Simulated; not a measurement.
A nudged elastic band was laid between two geometries of CH₇NSi₂ (11 atoms, charge 0, multiplicity 1).

All numbers below come from RKS PBE-D4/6-31G*.

```yaml
movable_images: 7
climbing_image: yes
spring: 5.0 eV/Å²
optimiser: quadratic models (default)
start_path: through a guess of the saddle point
force_threshold: 0.05 eV/Å
iteration_limit: 60
end_points: relaxed
```

Image 0:

```xyz
11
Properties=species:S:1:pos:R:3
C -0.687 1.021 -0.065
N 0.532 0.697 -0.831
Si 1.110 -0.903 -0.410
Si -0.702 -0.583 1.034
H -0.593 1.956 0.523
H -1.594 1.110 -0.696
H 0.833 1.341 -1.563
H 1.027 -1.962 -1.485
H 2.524 -0.972 0.114
H -0.447 -0.337 2.494
H -1.939 -1.427 0.907
```

Image 8:

```xyz
11
Properties=species:S:1:pos:R:3
C -0.980 0.639 -0.187
N 0.411 0.946 -0.657
Si 1.020 -0.786 -0.171
Si -0.929 -0.671 1.066
H 0.920 1.739 -0.209
H -1.717 1.418 -0.412
H 0.470 1.117 -1.675
H 1.074 -1.527 -1.477
H 2.473 -0.610 0.236
H -0.754 -0.521 2.574
H -1.922 -1.800 0.932
```

(1) Which bonds break or form, and what moves?

(2) What energy profile does the band end with?

(3) What is the geometry of the highest image?

Answers

(1) Bonds broken: C1–H5. Bonds formed: N2–H5.

(2) The forces met the threshold. The highest image is number 5 of 0 to 8, 3.20 eV above the first end and 1.17 eV above the last; the last end lies 2.02 eV above the first. Neighbouring images differ by up to 1.5 eV, so the band resolves the path poorly. A vibrational analysis at the climbing image gives one clearly imaginary mode, 1379i cm⁻¹: a first-order saddle point. The orbitals stay closed-shell, which can raise the energy where a bond breaks towards radicals; this wasn't checked here.

```
image  path coordinate (Å)  energy (eV)  C1–H5 (Å)  N2–H5 (Å)
    0                 0.00         0.00       1.11       2.16
    1                 0.40         0.00       1.11       2.17
    2                 0.79         0.07       1.11       2.13
    3                 1.19         0.70       1.09       1.87
    4                 1.59         2.23       1.15       1.51
    5                 1.98         3.20       1.44       1.13
    6                 2.35         2.70       1.80       1.02
    7                 2.72         2.09       2.11       1.03
    8                 3.08         2.02       2.20       1.04
```

(3) 
```xyz
11
Properties=species:S:1:pos:R:3
C -0.900 0.960 0.069
N 0.589 0.895 -0.768
Si 1.107 -0.760 -0.194
Si -0.847 -0.597 1.078
H 0.348 1.671 0.023
H -1.684 1.291 -0.621
H 0.529 1.170 -1.756
H 0.912 -1.647 -1.393
H 2.564 -0.826 0.177
H -0.803 -0.424 2.571
H -1.750 -1.790 0.836
```

The run took 120 s on 2 threads of Arm Neoverse V2, on a shared host, peak memory 0.13 GiB.
